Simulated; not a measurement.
Reactions of `F[Si](F)(Cl)[NH][GeH2][Cl]`.

Computed with an electronic-structure code on PBE0-D4/def2-TZVP structures; ΔE is electronic, products minus reactants. CCSD(T)/CBS adds triple-zeta CCSD(T) − MP2 to the extrapolated MP2 energy (def2 sets, frozen cores). This one scheme is used for every species. Functionals use def2-TZVPP. For Br, Ga, Ge outer-core shells are correlated without core-valence functions, which leaves a few kJ/mol of doubt a bond. Scalar relativity is left out up to krypton. One conformer a species, not always the lowest.

| reaction | CCSD(T)/CBS(def2) (kJ/mol) |
| --- | --- |
| `F[Si](F)(Cl)[NH][GeH2][Cl]` + H₂ → `[Cl][GeH3]` + `N[Si](F)(F)Cl` | 7 |
| `F[Si](F)(Cl)[NH][GeH2][Cl]` + `N=CS` → `S/C=[N]/[GeH2][Cl]` + `N[Si](F)(F)Cl` | ? |
| `F[Si](F)(Cl)[NH][GeH2][Cl]` + `CO[SiH2]Cl` → `F[Si](F)(Cl)O[SiH2]Cl` + `C[NH][GeH2][Cl]` | -66 |
| `F[Si](F)(Cl)[NH][GeH2][Cl]` + silanol → `F[Si](F)(Cl)O[SiH3]` + `[NH2][GeH2][Cl]` | -53 |
| `F[Si](F)(Cl)[NH][GeH2][Cl]` + `[SiH3][GaH2]` → `F[SiH](Cl)[NH][GeH2][Cl]` + `[F][GaH][SiH3]` | 47 |
| `F[Si](F)(Cl)[NH][GeH2][Cl]` + `Cl[SiH2]Br` → `[Cl][GeH2][Br]` + `F[Si](F)(Cl)N[SiH2]Cl` | -27 |
| `F[Si](F)(Cl)[NH][GeH2][Cl]` + `Cl[SiH2]O[SiH2]Cl` → `Cl[SiH2][O][GeH2][Cl]` + `F[Si](F)(Cl)N[SiH2]Cl` | ? |
| `F[Si](F)(Cl)[NH][GeH2][Cl]` + H–F → `[F][GeH2][Cl]` + `N[Si](F)(F)Cl` | -31 |
| `F[Si](F)(Cl)[NH][GeH2][Cl]` + `C[SiH3]` → `F[Si](F)([SiH3])Cl` + `C[NH][GeH2][Cl]` | 165 |
| `F[Si](F)(Cl)[NH][GeH2][Cl]` + `[SH][GeH2][Cl]` → `F[Si](F)(Cl)[S][GeH2][Cl]` + `[NH2][GeH2][Cl]` | ? |

**Question.** Fill in the missing values. (An estimate is asked.)

**Answer.** Computed: `F[Si](F)(Cl)[NH][GeH2][Cl]` + `N=CS` → `S/C=[N]/[GeH2][Cl]` + `N[Si](F)(F)Cl`: +10.6 kJ/mol; `F[Si](F)(Cl)[NH][GeH2][Cl]` + `Cl[SiH2]O[SiH2]Cl` → `Cl[SiH2][O][GeH2][Cl]` + `F[Si](F)(Cl)N[SiH2]Cl`: +26.0 kJ/mol; `F[Si](F)(Cl)[NH][GeH2][Cl]` + `[SH][GeH2][Cl]` → `F[Si](F)(Cl)[S][GeH2][Cl]` + `[NH2][GeH2][Cl]`: +18.9 kJ/mol.

Largest T1 diagnostic: 0.014, for `[F][GaH][SiH3]`.

Wall-clock times of runs on species here (2 to 10 atoms): PBE0-D4/def2-TZVPP single point (26 runs), 0.05 to 8.5 s each on 2 to 4 threads, plus one NVIDIA H100 GPU for 5 of the runs; PBE0-D4/def2-TZVP vibrational analysis (20 runs), 0.15 s to 3.3 min each on 2 to 4 threads, plus one NVIDIA H100 GPU for 2 of the runs. They ran on various AMD EPYC, Arm Neoverse and Intel Xeon processors (where recorded). Some hosts and some GPUs were shared, and the program was a development build.
